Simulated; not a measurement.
`[CH3][Hf]([F])([F])[F]` + `N=C=O` → `O=C=[N][Hf]([F])([F])[F]` + CH₄ at 298.15 K and 1 bar (ligand exchange at the Hf–C bond).

Gas-phase electronic energies from the program, PBE0-D4/def2-TZVP geometries. CCSD(T)/CBS is the MP2 limit (def2-TZVPP, def2-QZVPP) plus CCSD(T) − MP2 in def2-TZVPP, frozen cores. This one scheme is used for every species. def2 core potentials past Kr. For Hf outer-core shells are correlated without core-valence functions, which leaves a few kJ/mol of doubt a bond. Each species was taken in one conformer, which may not be the lowest.

```csv
species,CCSD(T)/CBS energy (Eh),H − E (kJ/mol),S (J/(mol·K))
`[CH3][Hf]([F])([F])[F]`,-387.39130,128.7,366.9
`N=C=O`,-168.51995,67.5,238.3
`O=C=[N][Hf]([F])([F])[F]`,-515.51547,75.6,396.1
CH₄,-40.46206,127.4,186.2
```

H − E and S are ideal-gas, rigid-rotor, harmonic terms from PBE0-D4/def2-TZVP, for one conformer and one mirror image of each species. 1 Eh = 2625.50 kJ/mol, R = 8.31446 J/(mol·K).

Task: By hand: ΔE, ΔH, ΔS and ΔG.

Result: ΔE = (-515.51547) + (-40.46206) − (-387.39130) − (-168.51995) = -0.06628 Eh = -174.0 kJ/mol. Δ(H − E) = 75.6 + 127.4 − 128.7 − 67.5 = 6.8, so ΔH = -167.2 kJ/mol. ΔS = 396.1 + 186.2 − 366.9 − 238.3 = -22.9 J/(mol·K). ΔG = -167.2 − 298.15 × (-22.9)/1000 = -160.4 kJ/mol.

Task: By hand: the equilibrium constant, and the temperature at which ΔG would vanish if ΔH and ΔS stayed fixed.

Result: log₁₀ K = −ΔG/(RT ln 10) = 28.1. ΔG = 0 at ΔH/ΔS = 7301 K, far beyond where these terms or the molecules hold.

ΔH outweighs TΔS. A doubt of 5 kJ/mol in ΔE shifts log₁₀ K by 0.9 here. Other conformers and mirror images would add mixing entropy, several J/(mol·K) or more a flexible species. Modes under 60 cm⁻¹, often nearly free rotors, make the harmonic entropy too high. These are equilibria of isolated gas molecules and say nothing of rates. Largest T1 diagnostic: 0.018 (customary marks: 0.02 for closed shells, 0.045 for open ones).

Wall-clock times of runs on species here (4 to 8 atoms): PBE0-D4/def2-TZVPP single point (4 runs), 0.25 to 7 s each on 2 to 4 threads; CCSD(T)/def2-QZVPP single point (2 runs), 4.8 to 28 s each on 2 threads; MP2/def2-QZVPP single point (2 runs), 9 to 34 s each on 4 threads; CCSD(T)/def2-TZVPP single point (4 runs), 0.55 s to 12 min each on 2 to 4 threads. They ran on AMD EPYC or Arm Neoverse V2 (where recorded). Some hosts were shared, so the times are rough. The program was a development build.
